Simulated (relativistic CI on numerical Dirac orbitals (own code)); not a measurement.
Fm LXIX: sensitivity of the levels to the model

Base calculation: Dirac-Coulomb-Breit CI, orbitals from a KLI potential per configuration, model QED, unscaled Slater integrals.

CI space (outside the closed core [Ar] 3d10): 4s2 4p2, 4s2 4p 4d, 4s 4p3, 4s2 4d2, 4p4, 4s2 4p 4f, 4s 4p2 4d, 4s2 4f2, 4s 4p2 4f, 4p2 4d2, 4s2 4d 4f, 4s 4p 4d2, 4p3 4d, 4p2 4f2, 4s 4p 4d 4f, 4p3 4f. Levels of other configurations are missing.

Variants: (1) P86 correlation estimate. Shifts of the energy above 4s2 4p2 3P_0, in eV, for the lowest level and the first level of each name with at least 55 % of one term (blank where a level changes its place among those of its configuration and J or its character, or is not in the variant):

| Level | Base | Δ(1) |
| --- | --- | --- |
| 4s2 4p2 3P_0 | 0.00 | 0.00 |
| 4s2 4p2 3P_1 | 487.77 | 0.00 |
| 4s2 4p2 1D_2 | 494.17 | 0.00 |
| 4s2 4p 4d 3F°_2 | 735.85 | +0.20 |
| 4s2 4p2 3P_2 | 987.10 | 0.00 |
| 4s2 4p2 1S_0 | 1001.42 | 0.00 |
| 4s2 4p 4f 3G_3 | 1113.36 | -0.14 |
| 4s 4p3 3D°_3 | 1154.92 | +0.06 |
| 4s 4p3 3P°_0 | 1163.45 | +0.06 |
| 4s 4p3 1D°_2 | 1178.15 | +0.07 |
| 4s2 4p 4d 3P°_0 | 1253.18 | +0.19 |
| 4s2 4p 4d 3F°_4 | 1329.89 | +0.20 |
| 4p4 3P_2 | 1348.94 | +0.12 |
| 4s2 4p 4d 3D°_3 | 1357.22 | +0.20 |
| 4s2 4p 4d 1P°_1 | 1362.50 | +0.20 |
| 4s 4p2 4d 5D_0 | 1383.41 | +0.24 |
| 4s 4p2 4d 3P_0 | 1448.88 | +0.26 |
| 4s 4p2 4d 3G_5 | 1494.13 | +0.25 |

At this charge energies of transitions that change n are usually good to better than 1 %, and those within a shell (Δn = 0) to a few per cent.

Ionisation energy from the two ground configurations alone: base 5417.7 eV; P86 correlation estimate 5419.09 eV. The NIST ASD value (theoretical) is 5420 eV.

LS names give the leading component of a level, which can be under half, so a name can repeat, a term be missing and a line seem to break the LS rules.

Cost: of two timed runs behind this, the shorter needed 1.5 s of wall time and the longer 1.7 s, on one thread (processor not recorded).
